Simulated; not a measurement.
Reactions of CH$_{8}$BClSi$_{2}$ (`CB[SiH]([SiH3])Cl`).

Gas-phase electronic energies from the program, PBE0-D4/def2-TZVP geometries. CCSD(T)/CBS is the MP2 limit (def2-TZVPP, def2-QZVPP) plus CCSD(T) − MP2 in def2-TZVPP, frozen cores. This one scheme is used for every species, atoms too. DFT in def2-TZVPP. No spin–orbit coupling; open shells (•) take unrestricted orbitals. Spin–orbit coupling would lower the free atoms: a little for B, C, Cl, Si. Bonds to Ga, Mg are less sure, by a few kJ/mol each and by 10 to 20 or more in all where they break to atoms, as the def2 sets lack core-valence functions. Scalar relativity is left out up to krypton. One conformer a species, not always the lowest.

| reaction | B2PLYP (eV) | ωB97M-V (eV) | ωB97X-V (eV) | CCSD(T)/CBS(def2) (eV) |
| --- | --- | --- | --- | --- |
| `CB[SiH]([SiH3])Cl` + `[NH2][Al]([Cl])[Cl]` → `C[NH][Al]([Cl])[Cl]` + `B[SiH]([SiH3])Cl` | 1.00 | 1.04 | 0.99 | 1.02 |
| `CB[SiH]([SiH3])Cl` → B• + C• + Cl• + 8 H• + 2 Si• | 43.83 | 44.55 | 44.74 | 44.36 |
| `CB[SiH]([SiH3])Cl` + `CCS` → `CBSCC` + `[SiH3][SiH2]Cl` | -1.18 | -1.14 | -1.12 | -1.15 |
| `CB[SiH]([SiH3])Cl` + `[AlH3]` → `[AlH2][SiH]([SiH3])Cl` + `BC` | -0.18 | -0.13 | -0.14 | -0.17 |
| `CB[SiH]([SiH3])Cl` → `BC([SiH3])[SiH2]Cl` | -0.40 | -0.50 | -0.38 | -0.45 |
| `CB[SiH]([SiH3])Cl` + `[OH][Mg][F]` → `[F][Mg][O][SiH3]` + `CB[SiH2]Cl` | -1.20 | -1.14 | -1.11 | -1.15 |
| `CB[SiH]([SiH3])Cl` + `C=N` → `C=N[SiH]([SiH3])Cl` + `BC` | -0.65 | -0.62 | -0.59 | -0.59 |
| `CB[SiH]([SiH3])Cl` + `C[O][Al]([OH])[F]` → `C[O][Al]([F])[O][SiH3]` + `CB[SiH2]Cl` | -1.07 | -1.01 | -0.99 | -1.00 |
| `CB[SiH]([SiH3])Cl` + `C=[CH][GaH2]` → `[SiH3]/C=[CH]\[GaH2]` + `CB[SiH2]Cl` | 0.16 | 0.12 | 0.17 | 0.14 |
| `CB[SiH]([SiH3])Cl` + `NBN` → `CBNBN` + `[SiH3][SiH2]Cl` | -1.44 | -1.42 | -1.37 | -1.40 |

Largest T1 diagnostic: 0.014, for B•.

Wall times of runs on species here (4 to 14 atoms): PBE0-D4/def2-TZVPP single point (22 runs), 0.35 to 6.5 s each on 2 to 4 threads, plus one NVIDIA H100 GPU for one of the runs; PBE0-D4/def2-TZVP vibrational analysis (17 runs), 6 s to 4.3 min each on 2 to 4 threads. They ran on various AMD EPYC, Arm Neoverse and Intel Xeon processors (where recorded). Some hosts and some GPUs were shared with other jobs. The program was a development build.
